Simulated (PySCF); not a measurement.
PySCF job for AlF2H4NO2Si, SMILES [OH][Al]([OH])[NH][SiH](F)F, B3LYP/def2-TZVP. Geometry optimised at B3LYP-D3(BJ)/def2-SVP. The structure was generated by enumeration; whether it is a known compound was not checked. Other conformers were not sampled.

```python
import numpy as np
from pyscf import gto, scf, dft, lo
from pyscf.data import radii
from pyscf.prop.polarizability import rks as pol

mol = gto.M(
    atom='''
    Si   -0.21904222   -1.49497558   -0.00000000
    F     0.18561879   -2.41122172    1.27505608
    F     0.18561878   -2.41122172   -1.27505608
    N     0.65148622   -0.02694723    0.00000000
    Al    0.02581153    1.65292054    0.00000000
    O     1.03182576    3.01665024   -0.00000000
    O    -1.65951318    1.82152926    0.00000000
    H    -1.66996145   -1.26307677    0.00000000
    H     1.66516976   -0.14237109   -0.00000000
    H     1.98934730    3.07539947   -0.00000001
    H    -2.13355697    2.65692504    0.00000000
    ''',
    basis='def2-TZVP',
    charge=0,
    spin=0,
    symmetry=True,
    max_memory=1600,
    verbose=4,
)
mf = dft.RKS(mol, xc='b3lyp').density_fit(auxbasis='def2-universal-jkfit')
mf.grids.level = 3
mf.conv_tol = 1e-10
mf.max_cycle = 100
mf.kernel()
mf.analyze()

dm = mf.make_rdm1()
dma, dmb = (dm[0], dm[1]) if dm.ndim == 3 else (dm / 2, dm / 2)
S, Zs, sl = mol.intor('int1e_ovlp'), mol.atom_charges(), mol.aoslice_by_atom()[:, 2:]
def atom_sum(d, blocks=sl):
    return np.array([d[p0:p1].sum() for p0, p1 in blocks])
pop = {'Mulliken': (atom_sum(np.diag(dma @ S)), atom_sum(np.diag(dmb @ S)))}
for name, c in (('lowdin', lo.orth_ao(mol, 'lowdin', pre_orth_ao=None)), ('meta_lowdin', lo.orth_ao(mol, 'meta_lowdin'))):
    c = S @ c
    pop[name] = (atom_sum(np.diag(c.T @ dma @ c)), atom_sum(np.diag(c.T @ dmb @ c)))
orbo = mf.mo_coeff[:, mf.mo_occ > 0]
c = S @ lo.vec_lowdin(lo.iao.iao(mol, orbo), S)
ref = lo.iao.reference_mol(mol).aoslice_by_atom()[:, 2:]
pop['IAO'] = (atom_sum(np.diag(c.T @ dma @ c), ref), atom_sum(np.diag(c.T @ dmb @ c), ref))
for name, (a, b) in pop.items():
    print(name, 'charges', (Zs - a - b).round(4), 'spin', (a - b).round(4))
PS, RS = (dma + dmb) @ S, (dma - dmb) @ S
mayer = np.array([[(PS[a:b, c:d] * PS[c:d, a:b].T + RS[a:b, c:d] * RS[c:d, a:b].T).sum() for c, d in sl] for a, b in sl])
c = S @ lo.orth_ao(mol, 'lowdin', pre_orth_ao=None)
wa, wb = c.T @ dma @ c, c.T @ dmb @ c
wiberg = np.array([[2 * (wa[a:b, e:f]**2 + wb[a:b, e:f]**2).sum() for e, f in sl] for a, b in sl])
for i in range(mol.natm):
    for j in range(i):
        if max(mayer[i, j], wiberg[i, j]) > 0.1:
            print(f'bond order {mol.atom_symbol(j)}{j + 1}-{mol.atom_symbol(i)}{i + 1}: Mayer {mayer[i, j]:.3f}, Wiberg (Lowdin) {wiberg[i, j]:.3f}')
# multipoles about the centre of nuclear charge
Zn = np.array([gto.charge(mol.atom_pure_symbol(i)) for i in range(mol.natm)])
O = Zn @ mol.atom_coords() / Zn.sum()
R = mol.atom_coords() - O
with mol.with_common_orig(O):
    r, rr = mol.intor('int1e_r'), mol.intor('int1e_rr').reshape(3, 3, mol.nao, mol.nao)
dip = (Zs @ R - np.einsum('xij,ij->x', r, dma + dmb)) * 2.541746473
q2 = np.einsum('a,ax,ay->xy', Zs, R, R) - np.einsum('xyij,ij->xy', rr, dma + dmb)
quad = (1.5 * q2 - 0.5 * np.trace(q2) * np.eye(3)) * 1.3450342
print('dipole / D', dip.round(4), 'traceless quadrupole (Buckingham) / D A', quad.round(4))
# charges fitted to the electrostatic potential on shells of 1.4 to 2.0 van der Waals radii
rv = radii.VDW[Zn]
leb = dft.LebedevGrid.MakeAngularGrid(50)[:, :3]
pts = np.vstack([p for s in (1.4, 1.6, 1.8, 2.0) for i in range(mol.natm) for p in [mol.atom_coord(i) + s * rv[i] * leb]
                 for p in [p[(np.linalg.norm(p[:, None] - mol.atom_coords(), axis=2) >= s * rv - 1e-6).all(1)]]])
A = 1 / np.linalg.norm(pts[:, None] - mol.atom_coords(), axis=2)
V = A @ Zs - np.hstack([np.einsum('gij,ij->g', mol.intor('int1e_grids', grids=p), dma + dmb) for p in np.array_split(pts, 40)])
n = mol.natm
esp = np.linalg.solve(np.block([[A.T @ A, np.ones((n, 1))], [np.ones((1, n)), np.zeros((1, 1))]]), np.r_[A.T @ V, mol.charge])[:n]
print('ESP charges', esp.round(4))
p = pol.Polarizability(mf)
p.max_cycle_cphf = 60
try:
    alpha = p.polarizability()
except RuntimeError as err:
    print('polarisability failed:', err)
```

Program output:

```
PySCF version 2.14.0

[INPUT] verbose = 4
[INPUT] num. atoms = 11
[INPUT] num. electrons = 72
[INPUT] charge = 0
[INPUT] spin (= nelec alpha-beta = 2S) = 0
[INPUT] symmetry True subgroup None
[INPUT] Mole.unit = angstrom
[INPUT] Symbol           X                Y                Z      unit          X                Y                Z       unit  Magmom
[INPUT]  1 Si    -0.219042220000  -1.494975580000   0.000000000000 AA   -0.413929805517  -2.825094409113   0.000000000000 Bohr   0.0
[INPUT]  2 F      0.185618790000  -2.411221720000   1.275056080000 AA    0.350768676673  -4.556548676403   2.409506784662 Bohr   0.0
[INPUT]  3 F      0.185618780000  -2.411221720000  -1.275056080000 AA    0.350768657776  -4.556548676403  -2.409506784662 Bohr   0.0
[INPUT]  4 N      0.651486220000  -0.026947230000   0.000000000000 AA    1.231130529728  -0.050922884516   0.000000000000 Bohr   0.0
[INPUT]  5 Al     0.025811530000   1.652920540000   0.000000000000 AA    0.048776722556   3.123567126268   0.000000000000 Bohr   0.0
[INPUT]  6 O      1.031825760000   3.016650240000   0.000000000000 AA    1.949868094671   5.700642767203   0.000000000000 Bohr   0.0
[INPUT]  7 O     -1.659513180000   1.821529260000   0.000000000000 AA   -3.136025410306   3.442191429282   0.000000000000 Bohr   0.0
[INPUT]  8 H     -1.669961450000  -1.263076770000   0.000000000000 AA   -3.155769779082  -2.386869169600   0.000000000000 Bohr   0.0
[INPUT]  9 H      1.665169760000  -0.142371090000   0.000000000000 AA    3.146714797308  -0.269042368156   0.000000000000 Bohr   0.0
[INPUT] 10 H      1.989347300000   3.075399470000  -0.000000010000 AA    3.759321563643   5.811662721933  -0.000000018897 Bohr   0.0
[INPUT] 11 H     -2.133556970000   2.656925040000   0.000000000000 AA   -4.031838344457   5.020860659099   0.000000000000 Bohr   0.0

nuclear repulsion = 450.649535797276
point group symmetry = Cs
symmetry origin: [-6.29908713e-09 -5.24923734e-10 -2.62461962e-10]
[...]
MO #253 (A" #89), energy= 56.8757896350557 occ= 0
 ** Mulliken pop on meta-lowdin orthogonal AOs  **
 ** Mulliken pop  **
pop of  0 Si 1s           1.99999
pop of  0 Si 2s           1.99964
pop of  0 Si 3s           0.84690
pop of  0 Si 4s           0.00859
pop of  0 Si 5s           0.00056
pop of  0 Si 2px          1.99987
pop of  0 Si 2py          1.99987
pop of  0 Si 2pz          1.99986
pop of  0 Si 3px          0.71164
pop of  0 Si 3py          0.46850
pop of  0 Si 3pz          0.43820
pop of  0 Si 4px          0.01494
pop of  0 Si 4py          0.01167
pop of  0 Si 4pz          0.01302
pop of  0 Si 5px          0.00094
pop of  0 Si 5py          0.00242
pop of  0 Si 5pz          0.00252
pop of  0 Si 6px          0.00013
pop of  0 Si 6py          0.00026
pop of  0 Si 6pz          0.00020
pop of  0 Si 3dxy         0.01007
pop of  0 Si 3dyz         0.01521
pop of  0 Si 3dz^2        0.01501
pop of  0 Si 3dxz         0.01289
pop of  0 Si 3dx2-y2      0.01176
pop of  0 Si 4dxy         0.00251
pop of  0 Si 4dyz         0.00546
pop of  0 Si 4dz^2        0.00402
pop of  0 Si 4dxz         0.00155
pop of  0 Si 4dx2-y2      0.00448
pop of  0 Si 4f-3         0.00057
pop of  0 Si 4f-2         0.00062
pop of  0 Si 4f-1         0.00112
pop of  0 Si 4f+0         0.00181
pop of  0 Si 4f+1         0.00028
pop of  0 Si 4f+2         0.00123
pop of  0 Si 4f+3         0.00067
pop of  1 F 1s            1.99996
pop of  1 F 2s            1.84685
pop of  1 F 3s            0.00250
pop of  1 F 4s            0.00054
pop of  1 F 5s            0.00007
pop of  1 F 2px           1.91804
pop of  1 F 2py           1.88295
pop of  1 F 2pz           1.84044
pop of  1 F 3px           0.00257
pop of  1 F 3py           0.00137
pop of  1 F 3pz           0.00081
pop of  1 F 4px           0.00021
pop of  1 F 4py           0.00059
pop of  1 F 4pz           0.00094
pop of  1 F 3dxy          0.00088
pop of  1 F 3dyz          0.00312
pop of  1 F 3dz^2         0.00218
pop of  1 F 3dxz          0.00152
pop of  1 F 3dx2-y2       0.00083
pop of  1 F 4dxy          0.00016
pop of  1 F 4dyz          0.00057
pop of  1 F 4dz^2         0.00036
pop of  1 F 4dxz          0.00026
pop of  1 F 4dx2-y2       0.00014
pop of  1 F 4f-3          0.00001
pop of  1 F 4f-2          0.00006
pop of  1 F 4f-1          0.00011
pop of  1 F 4f+0          0.00004
pop of  1 F 4f+1          0.00003
pop of  1 F 4f+2          0.00005
pop of  1 F 4f+3          0.00001
pop of  2 F 1s            1.99996
pop of  2 F 2s            1.84685
pop of  2 F 3s            0.00250
pop of  2 F 4s            0.00054
pop of  2 F 5s            0.00007
pop of  2 F 2px           1.91804
pop of  2 F 2py           1.88295
pop of  2 F 2pz           1.84044
pop of  2 F 3px           0.00257
pop of  2 F 3py           0.00137
pop of  2 F 3pz           0.00081
pop of  2 F 4px           0.00021
pop of  2 F 4py           0.00059
pop of  2 F 4pz           0.00094
pop of  2 F 3dxy          0.00088
pop of  2 F 3dyz          0.00312
pop of  2 F 3dz^2         0.00218
pop of  2 F 3dxz          0.00152
pop of  2 F 3dx2-y2       0.00083
pop of  2 F 4dxy          0.00016
pop of  2 F 4dyz          0.00057
pop of  2 F 4dz^2         0.00036
pop of  2 F 4dxz          0.00026
pop of  2 F 4dx2-y2       0.00014
pop of  2 F 4f-3          0.00001
pop of  2 F 4f-2          0.00006
pop of  2 F 4f-1          0.00011
pop of  2 F 4f+0          0.00004
pop of  2 F 4f+1          0.00003
pop of  2 F 4f+2          0.00005
pop of  2 F 4f+3          0.00001
pop of  3 N 1s            1.99992
pop of  3 N 2s            1.37553
pop of  3 N 3s            0.00141
pop of  3 N 4s            0.00227
pop of  3 N 5s            0.00021
pop of  3 N 2px           1.28904
pop of  3 N 2py           1.46661
pop of  3 N 2pz           1.67812
pop of  3 N 3px           0.00128
pop of  3 N 3py           0.00149
pop of  3 N 3pz           0.01736
pop of  3 N 4px           0.00067
pop of  3 N 4py           0.00265
pop of  3 N 4pz           0.00019
pop of  3 N 3dxy          0.00114
pop of  3 N 3dyz          0.00038
pop of  3 N 3dz^2         0.00276
pop of  3 N 3dxz          0.00014
pop of  3 N 3dx2-y2       0.00069
pop of  3 N 4dxy          0.00023
pop of  3 N 4dyz          0.00022
pop of  3 N 4dz^2         0.00038
pop of  3 N 4dxz          0.00008
pop of  3 N 4dx2-y2       0.00032
pop of  3 N 4f-3          0.00010
pop of  3 N 4f-2          0.00001
pop of  3 N 4f-1          0.00046
pop of  3 N 4f+0          0.00043
pop of  3 N 4f+1          0.00039
pop of  3 N 4f+2          0.00003
pop of  3 N 4f+3          0.00069
pop of  4 Al 1s           1.99996
pop of  4 Al 2s           1.99923
pop of  4 Al 3s           0.55694
pop of  4 Al 4s           0.00415
pop of  4 Al 5s           0.00025
pop of  4 Al 2px          1.99984
pop of  4 Al 2py          1.99983
pop of  4 Al 2pz          1.99977
pop of  4 Al 3px          0.35816
pop of  4 Al 3py          0.41773
pop of  4 Al 3pz          0.37029
pop of  4 Al 4px          0.00732
pop of  4 Al 4py          0.00754
pop of  4 Al 4pz          0.00161
pop of  4 Al 5px          0.00028
pop of  4 Al 5py          0.00023
pop of  4 Al 5pz          0.00011
pop of  4 Al 6px          0.00068
pop of  4 Al 6py          0.00071
pop of  4 Al 6pz          0.00011
pop of  4 Al 3dxy         0.00842
pop of  4 Al 3dyz         0.01732
pop of  4 Al 3dz^2        0.00309
pop of  4 Al 3dxz         0.01786
pop of  4 Al 3dx2-y2      0.00890
pop of  4 Al 4dxy         0.00281
pop of  4 Al 4dyz         0.00042
pop of  4 Al 4dz^2        0.00024
pop of  4 Al 4dxz         0.00020
pop of  4 Al 4dx2-y2      0.00218
pop of  4 Al 4f-3         0.00122
pop of  4 Al 4f-2         0.00038
pop of  4 Al 4f-1         0.00049
pop of  4 Al 4f+0         0.00139
pop of  4 Al 4f+1         0.00051
pop of  4 Al 4f+2         0.00027
pop of  4 Al 4f+3         0.00053
pop of  5 O 1s            1.99994
pop of  5 O 2s            1.61810
pop of  5 O 3s            0.00241
pop of  5 O 4s            0.00069
pop of  5 O 5s            0.00008
pop of  5 O 2px           1.45784
pop of  5 O 2py           1.81977
pop of  5 O 2pz           1.86000
pop of  5 O 3px           0.00264
pop of  5 O 3py           0.00535
pop of  5 O 3pz           0.00659
pop of  5 O 4px           0.00047
pop of  5 O 4py           0.00080
pop of  5 O 4pz           0.00016
pop of  5 O 3dxy          0.00194
pop of  5 O 3dyz          0.00141
pop of  5 O 3dz^2         0.00184
pop of  5 O 3dxz          0.00013
pop of  5 O 3dx2-y2       0.00319
pop of  5 O 4dxy          0.00033
pop of  5 O 4dyz          0.00021
pop of  5 O 4dz^2         0.00021
pop of  5 O 4dxz          0.00002
pop of  5 O 4dx2-y2       0.00018
pop of  5 O 4f-3          0.00015
pop of  5 O 4f-2          0.00006
pop of  5 O 4f-1          0.00007
pop of  5 O 4f+0          0.00012
pop of  5 O 4f+1          0.00029
pop of  5 O 4f+2          0.00003
pop of  5 O 4f+3          0.00046
pop of  6 O 1s            1.99994
pop of  6 O 2s            1.62127
pop of  6 O 3s            0.00188
pop of  6 O 4s            0.00071
pop of  6 O 5s            0.00007
pop of  6 O 2px           1.67401
pop of  6 O 2py           1.59865
pop of  6 O 2pz           1.86023
pop of  6 O 3px           0.00455
pop of  6 O 3py           0.00286
pop of  6 O 3pz           0.00636
pop of  6 O 4px           0.00093
pop of  6 O 4py           0.00028
pop of  6 O 4pz           0.00016
pop of  6 O 3dxy          0.00193
pop of  6 O 3dyz          0.00080
pop of  6 O 3dz^2         0.00198
pop of  6 O 3dxz          0.00096
pop of  6 O 3dx2-y2       0.00338
pop of  6 O 4dxy          0.00014
pop of  6 O 4dyz          0.00005
pop of  6 O 4dz^2         0.00023
pop of  6 O 4dxz          0.00022
pop of  6 O 4dx2-y2       0.00037
pop of  6 O 4f-3          0.00010
pop of  6 O 4f-2          0.00006
pop of  6 O 4f-1          0.00020
pop of  6 O 4f+0          0.00013
pop of  6 O 4f+1          0.00015
pop of  6 O 4f+2          0.00001
pop of  6 O 4f+3          0.00046
pop of  7 H 1s            1.11157
pop of  7 H 2s            0.00440
pop of  7 H 3s            0.00103
pop of  7 H 2px           0.00576
pop of  7 H 2py           0.00028
pop of  7 H 2pz           0.00023
pop of  8 H 1s            0.74450
pop of  8 H 2s            0.00423
pop of  8 H 3s            0.00358
pop of  8 H 2px           0.00062
pop of  8 H 2py           0.00034
pop of  8 H 2pz           0.00125
pop of  9 H 1s            0.63120
pop of  9 H 2s            0.00558
pop of  9 H 3s            0.00611
pop of  9 H 2px           0.00064
pop of  9 H 2py           0.00145
pop of  9 H 2pz           0.00147
pop of  10 H 1s           0.63055
pop of  10 H 2s           0.00561
pop of  10 H 3s           0.00603
pop of  10 H 2px          0.00104
pop of  10 H 2py          0.00101
pop of  10 H 2pz          0.00146
 [note: PySCF takes these on meta-Lowdin orbitals]
 ** Mulliken atomic charges  **
charge of    0Si =      1.39102
charge of    1F =     -0.50818
charge of    2F =     -0.50818
charge of    3N =     -0.84518
charge of    4Al =      1.20903
charge of    5O =     -0.78549
charge of    6O =     -0.78309
charge of    7H =     -0.12328
charge of    8H =      0.24548
charge of    9H =      0.35356
charge of   10H =      0.35431
Dipole moment(X, Y, Z, Debye):  1.31610,  3.07669, -0.00000
Mulliken charges [ 0.7733 -0.3273 -0.3273 -0.4801  0.6665 -0.5505 -0.5517 -0.0473  0.2162
  0.311   0.317 ] spin [0. 0. 0. 0. 0. 0. 0. 0. 0. 0. 0.]
lowdin charges [ 0.0129 -0.0089 -0.0089 -0.1608 -0.1308 -0.1188 -0.1127 -0.0336  0.1947
  0.1804  0.1863] spin [0. 0. 0. 0. 0. 0. 0. 0. 0. 0. 0.]
meta_lowdin charges [ 1.391  -0.5082 -0.5082 -0.8452  1.209  -0.7855 -0.7831 -0.1233  0.2455
  0.3536  0.3543] spin [0. 0. 0. 0. 0. 0. 0. 0. 0. 0. 0.]
IAO charges [ 1.5591 -0.5399 -0.5399 -1.0135  1.3467 -0.8331 -0.8343 -0.1624  0.2761
  0.3705  0.3708] spin [0. 0. 0. 0. 0. 0. 0. 0. 0. 0. 0.]
bond order Si1-F2: Mayer 1.085, Wiberg (Lowdin) 1.687
bond order Si1-F3: Mayer 1.085, Wiberg (Lowdin) 1.687
bond order Si1-N4: Mayer 1.192, Wiberg (Lowdin) 1.457
bond order Si1-Al5: Mayer 0.075, Wiberg (Lowdin) 0.244
bond order N4-Al5: Mayer 1.071, Wiberg (Lowdin) 1.329
bond order Al5-O6: Mayer 1.209, Wiberg (Lowdin) 1.700
bond order Al5-O7: Mayer 1.202, Wiberg (Lowdin) 1.690
bond order Si1-H8: Mayer 0.945, Wiberg (Lowdin) 0.904
bond order Si1-H9: Mayer 0.035, Wiberg (Lowdin) 0.105
bond order N4-H9: Mayer 0.887, Wiberg (Lowdin) 0.859
bond order Al5-H9: Mayer 0.019, Wiberg (Lowdin) 0.108
bond order Al5-H10: Mayer 0.028, Wiberg (Lowdin) 0.107
bond order O6-H10: Mayer 0.886, Wiberg (Lowdin) 1.025
bond order Al5-H11: Mayer 0.026, Wiberg (Lowdin) 0.111
bond order O7-H11: Mayer 0.884, Wiberg (Lowdin) 1.018
dipole / D [ 1.3161  3.0767 -0.    ] traceless quadrupole (Buckingham) / D A [[11.1482  1.9256 -0.    ]
 [ 1.9256 -8.1468 -0.    ]
 [-0.     -0.     -3.0014]]
ESP charges [ 1.0368 -0.3419 -0.3419 -1.0043  1.2021 -0.8522 -0.8104 -0.1247  0.3757
  0.4297  0.4313]
Isotropic polarizability 56.2997921055
Polarizability anisotropy 15.7828964003
```

Self-consistency was reached.
